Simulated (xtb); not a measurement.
C$_{2}$H$_{5}$Be (SMILES [Be+][CH2]C), charge +1, singlet, from a rough starting geometry (GFN-xTB shapes and energies of metal compounds can be far from the true ones).

Input for xtb:
```
$ xtb mol.xyz --gfn 2 --chrg 1 --opt vtight --json

# file mol.xyz
8

Be     1.41944233     1.25482276     1.18414352
C      0.59724021     0.10202850     0.32714627
C     -0.79975542    -0.07361516    -0.38156393
H      0.70396524    -0.79011585     1.00017251
H      1.36095958    -0.16717134    -0.51074227
H     -0.90760548     0.68047570    -1.19463798
H     -1.59959960     0.01943766     0.34551416
H     -0.80159933    -1.07751042    -0.83316403
```

Task: Give the total energy at the end of the optimisation at the level GFN2-xTB run with xtb 6.7.1.

Result: -6.9701 Eh

Task: Predict the HOMO-LUMO gap from GFN2-xTB.

Result: 1.79 eV
